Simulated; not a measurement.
**What each rung costs, and what it gives**

Saddle point of C$_{2}$H$_{8}$SSi, singlet (C₂H₈SSi (C[SiH](C)S) → C₂H₆Si (C[Si]C) + H₂S (still joined by a long Si–S bond); bonds formed: S2–H3; bonds broken: Si1–H3; bonds weakened to dative contacts: Si1–S2), PBE0-D4/def2-TZVP structure:

Si1  (-0.382, -0.341, 0.779)
S2  (1.312, -1.832, -0.635)
H3  (0.549, -1.959, 0.593)
C4  (0.661, 1.240, 0.699)
C5  (-1.561, -0.153, -0.694)
H6  (2.369, -1.404, 0.074)
H7  (0.035, 2.055, 1.086)
H8  (1.546, 1.191, 1.336)
H9  (0.959, 1.504, -0.319)
H10  (-2.381, 0.498, -0.366)
H11  (-1.095, 0.307, -1.569)
H12  (-2.012, -1.104, -0.984)
(Å)

Barriers are electronic and count from the start structure reached by relaxing down the imaginary mode.

Computed with an electronic-structure code (basis: as named in each row); correlated methods freeze the cores. B3LYP uses VWN-RPA correlation. Extrapolation: Hartree–Fock as exp(−7.88 √X), correlation as X^−2.97.

Times are rough, for one single point on 4 threads of a shared host (AMD EPYC 9R45).

The estimate by CCSD(T) at an estimated basis limit (MP2 extrapolated from triple and quadruple zeta, plus CCSD(T) − MP2 in triple zeta) is 291.8 kJ/mol.

```json
{"method": "HF", "basis": "STO-3G", "time (s)": "under 1", "barrier (kJ/mol)": "391.3", "method less estimate": "99.5"}
{"method": "PBE-D4", "basis": "STO-3G", "time (s)": "under 1", "barrier (kJ/mol)": "316.3", "method less estimate": "24.5"}
{"method": "SPW92", "basis": "def2-SVP", "time (s)": "under 1", "barrier (kJ/mol)": "245.2", "method less estimate": "-46.6"}
{"method": "B3LYP-D4", "basis": "6-31G", "time (s)": "under 1", "barrier (kJ/mol)": "248.3", "method less estimate": "-43.5"}
{"method": "PBE-D4", "basis": "def2-SVP", "time (s)": "under 1", "barrier (kJ/mol)": "247.6", "method less estimate": "-44.2"}
{"method": "PBE0-D4", "basis": "def2-SVP", "time (s)": "under 1", "barrier (kJ/mol)": "273.9", "method less estimate": "-17.9"}
{"method": "SPW92", "basis": "def2-TZVPP", "time (s)": "under 1", "barrier (kJ/mol)": "249.2", "method less estimate": "-42.6"}
{"method": "PBE-D4", "basis": "def2-TZVPP", "time (s)": "under 1", "barrier (kJ/mol)": "251.8", "method less estimate": "-40.0"}
{"method": "BLYP-D4", "basis": "def2-TZVPP", "time (s)": "under 1", "barrier (kJ/mol)": "251.1", "method less estimate": "-40.7"}
{"method": "B3LYP-D4", "basis": "def2-TZVPP", "time (s)": "1", "barrier (kJ/mol)": "273.7", "method less estimate": "-18.1"}
{"method": "BHLYP-D4", "basis": "def2-TZVPP", "time (s)": "1", "barrier (kJ/mol)": "302.7", "method less estimate": "10.9"}
{"method": "PBE0-D4", "basis": "def2-TZVPP", "time (s)": "1", "barrier (kJ/mol)": "278.2", "method less estimate": "-13.6"}
{"method": "wB97M-V", "basis": "def2-SVP", "time (s)": "1", "barrier (kJ/mol)": "280.8", "method less estimate": "-11.1"}
{"method": "CAM-B3LYP-D4", "basis": "def2-TZVPP", "time (s)": "1", "barrier (kJ/mol)": "291.9", "method less estimate": "0.1"}
{"method": "r2SCAN-D4", "basis": "def2-TZVPP", "time (s)": "2", "barrier (kJ/mol)": "278.5", "method less estimate": "-13.3"}
{"method": "CCSD(T)", "basis": "def2-SVP", "time (s)": "2", "barrier (kJ/mol)": "281.5", "method less estimate": "-10.3"}
{"method": "r2SCAN0-D4", "basis": "def2-TZVPP", "time (s)": "2", "barrier (kJ/mol)": "294.0", "method less estimate": "2.1"}
{"method": "RPA on PBE", "basis": "def2-TZVPP", "time (s)": "2", "barrier (kJ/mol)": "278.3", "method less estimate": "-13.5"}
{"method": "B2PLYP", "basis": "def2-TZVPP", "time (s)": "2", "barrier (kJ/mol)": "287.0", "method less estimate": "-4.8"}
{"method": "PBE-QIDH", "basis": "def2-TZVPP", "time (s)": "3", "barrier (kJ/mol)": "300.4", "method less estimate": "8.6"}
{"method": "wB97X-V", "basis": "def2-TZVPP", "time (s)": "3", "barrier (kJ/mol)": "302.1", "method less estimate": "10.3"}
{"method": "B97M-V", "basis": "def2-TZVPP", "time (s)": "3", "barrier (kJ/mol)": "279.8", "method less estimate": "-12.0"}
{"method": "wB97M-V", "basis": "def2-TZVPP", "time (s)": "3", "barrier (kJ/mol)": "286.8", "method less estimate": "-5.0"}
{"method": "MP2", "basis": "def2-QZVPP", "time (s)": "10", "barrier (kJ/mol)": "301.1", "method less estimate": "9.3"}
{"method": "CCSD(T)", "basis": "def2-TZVPP", "time (s)": "38", "barrier (kJ/mol)": "288.5", "method less estimate": "-3.4"}
```

All methods are single points on the PBE0-D4 structures.

T1 diagnostic: at most 0.014. The restricted Hartree–Fock reference is unstable towards an unrestricted one at one or more of these structures.

Losses and insertions of silylenes and their heavier kin drive the gas-phase chemistry of silicon and germanium vapour deposition.
